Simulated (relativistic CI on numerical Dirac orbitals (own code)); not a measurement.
Calculated at this level of theory: Dirac-Coulomb-Breit CI, separate exchange-only KLI orbitals for each configuration, model QED (radiative potential, 1s self-energy scaled to tabulated hydrogen-like ionisation energies), unscaled Slater integrals (own radial code, finite nucleus).

The strongest absorption lines from the ground level of an ion, among the configurations computed and to levels below about 35700 eV (vacuum wavelength in Å, gf): 0.4234 (0.22), 0.5294 (0.14), 0.5295 (0.16), 0.5359 (0.94), 0.5686 (0.11), 0.5708 (0.38), 2.0343 (0.31), 2.0349 (0.6).

Q: Which ion is it?
A. Sg CII
B. Cf XCIV
C. Fl CX
D. Cf XCVI

A: B. Cf XCIV has 5 electrons and the ground level 2s2 2p 2P°_1/2; the strongest line goes to 2s2 3d 2D_3/2. The pattern of lines fixes the number of electrons, and along that sequence the line energies rise steadily with the charge (about as its square where n changes within one kind of shell, about linearly where n is kept but much faster in heavy ions where fine structure, which grows about as Z⁴, sets the gap, and irregularly where shells cross), which fixes Z. Configurations outside the model, such as inner-shell arrays, can give stronger lines. At this charge energies of transitions that change n are usually good to better than 1 %, and those within a shell (Δn = 0) to a few per cent.

LS names give the leading component of a level, which can be under half, so a name can repeat, a term be missing and a line seem to break the LS rules.

Time and hardware: the calculation behind this needed 0.69 s (wall time) on one thread (processor not recorded).
